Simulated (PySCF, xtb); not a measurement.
B(H)2(F)(NH3) (BFH₅N), SMILES BF.N (of its parts, which are bonded in the computed structure), neutral, multiplicity 1.

GFN2-xTB (xtb 6.7.1) at its own geometry gives an orbital gap of 9.03 eV and a dipole moment of 6.46 D.

Geometry: B3LYP-D3(BJ)/def2-TZVP.

Task: What does r2SCAN/def2-TZVPD run with PySCF give? (Estimate from the structure and the level; the computed values follow.)

Result: gap 5.91 eV (levels -6.35 and -0.44 eV), dipole 5.55 D.
